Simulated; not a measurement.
Species: Mc I. Configuration: [Rn] 5f14 6d10 7s2 7p3 (a chosen configuration; the ground configuration is not known). Calculated with a radial shooting solver on a logarithmic mesh with Libxc functionals: scalar-relativistic Kohn-Sham, AM05, spin-polarised, spherical densities, point nucleus; open shells are filled with parallel spins first (spin-orbit coupling, left out, can overturn this in heavy ions).

Radial electron density D(r) = 4 pi r^2 rho(r):

```
   r/bohr * D(r) (the largest magnitude, 244, reaches the edge; | marks zero)
0.0007058 |             *
0.0008282 |               *
0.0009719 |                  *
 0.001141 |                     *
 0.001338 |                       *
 0.001571 |                          *
 0.001843 |                             *
 0.002163 |                                 *
 0.002559 |                                    *
 0.003003 |                                      *
 0.003524 |                                        *
 0.004135 |                                         *
 0.004853 |                                         *
 0.005695 |                                        *
 0.006683 |                                       *
 0.007842 |                                     *
 0.009203 |                                   *
   0.0108 |                                 *
  0.01267 |                                  *
  0.01487 |                                    *
  0.01745 |                                        *
  0.02048 |                                              *
  0.02404 |                                                   *
  0.02821 |                                                      *
   0.0331 |                                                     *
  0.03884 |                                                 *
  0.04558 |                                            *
  0.05349 |                                          *
  0.06277 |                                             *
  0.07426 |                                                   *
  0.08714 |                                                      *
   0.1023 |                                                  *
     0.12 |                                           *
   0.1408 |                                     *
   0.1653 |                                      *
   0.1939 |                                          *
   0.2276 |                                        *
   0.2671 |                               *
   0.3134 |                     *
   0.3678 |                 *
   0.4316 |                 *
   0.5065 |                 *
   0.5944 |              *
   0.6975 |          *
   0.8186 |       *
   0.9606 |     *
    1.127 |    *
    1.323 |   *
    1.552 |  *
    1.822 | *
    2.155 |*
    2.529 |*
    2.968 *
    3.483 *
    4.087 *
    4.796 *
    5.628 *
    6.605 *
    7.751 *
    9.096 *
    10.67 *
```

D(r) has 5 maxima, at r = 0.00463, 0.0294, 0.0871, 0.203, 0.468 bohr, and minima at 0.0115, 0.0526, 0.148, 0.386 bohr, inside which lie 1.77, 10.41, 30.19, 62.91 electrons.

The calculation behind this took 0.44 s on one thread (processor not recorded).
